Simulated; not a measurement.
Consider the cleavage of the Zn–Ga bond: `[F][GaH][ZnH]` + CH₃SH → `C[S][ZnH]` + `[F][GaH2]`.

Isolated molecules relaxed with PBE0-D4/def2-TZVP; ΔE leaves out vibrations. CCSD(T)/CBS is the MP2 limit (def2-TZVPP, def2-QZVPP) plus CCSD(T) − MP2 in def2-TZVPP, frozen cores. This one scheme is used for every species. For Ga outer-core shells are correlated without core-valence functions, which leaves a few kJ/mol of doubt a bond. Scalar relativity is left out up to krypton.

| species | CCSD(T)/CBS(def2) energy (Eh) |
| --- | --- |
| `[F][GaH][ZnH]` | -3803.33961 |
| CH₃SH | -438.22835 |
| `C[S][ZnH]` | -2216.62619 |
| `[F][GaH2]` | -2024.95631 |

Question: Work out ΔE.

Answer: ΔE = (-2216.62619) + (-2024.95631) − (-3803.33961) − (-438.22835) = -0.01454 Eh = -38.2 kJ/mol.

Largest T1 diagnostic among the species: 0.016.

At CCSD(T), def2-SVP lies +11.4 kJ/mol from the extrapolated value and def2-TZVPP +0.8 kJ/mol. From BLYP to BHLYP (50 % exact exchange), in def2-TZVPP and without D4, ΔE moves by −5.8 kJ/mol.

Wall times of runs on species here (4 to 7 atoms): CCSD(T)/def2-SVP single point (2 runs), 0.2 to 2.3 s each; PBE0-D4/def2-TZVP vibrational analysis (4 runs), 7.5 to 61 s each. They ran on 2 to 4 threads of Arm Neoverse V2 or Intel Xeon 6975P-C (where recorded). Some hosts were shared, so the times are rough. The program was a development build.
